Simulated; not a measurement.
Results of a calculation; reference values are marked as such.
All-electron atom: the berkelium ion Bk+ in [Rn] 5f9 7s1 (the NIST ground configuration). Code: a radial shooting solver on a logarithmic mesh with Libxc functionals. Model: Dirac Kohn-Sham, HCTH/407, spin-unpolarised, spherical densities, finite nucleus; open shells fill j = l - 1/2 first; Fermi nuclear charge, rms radius 5.82 fm (estimated from 0.836 A^(1/3) + 0.57 fm).

Spin-orbit splittings of the eigenvalues, e(l+1/2) - e(l-1/2), with zeta = 2 splitting/(2l+1) and mean radii in bohr:

shell,occ.,splitting (eV),zeta (eV),<r> j=l-1/2,<r> j=l+1/2
2p,6,4995,3330,0.04177,0.05269
3p,6,1167,778.3,0.1270,0.1466
3d,10,229.8,91.93,0.1260,0.1317
4p,6,312.9,208.6,0.2907,0.3286
4d,10,56.56,22.63,0.3230,0.3340
4f,14,15.42,4.406,0.3183,0.3237
5p,6,78.87,52.58,0.6212,0.7015
5d,10,11.76,4.704,0.7729,0.8008
5f,9,1.482,0.4236,1.206,1.254
6p,6,12.21,8.141,1.487,1.754

Timing: the calculation behind this needed 0.24 s (wall time) on one thread (processor not recorded).
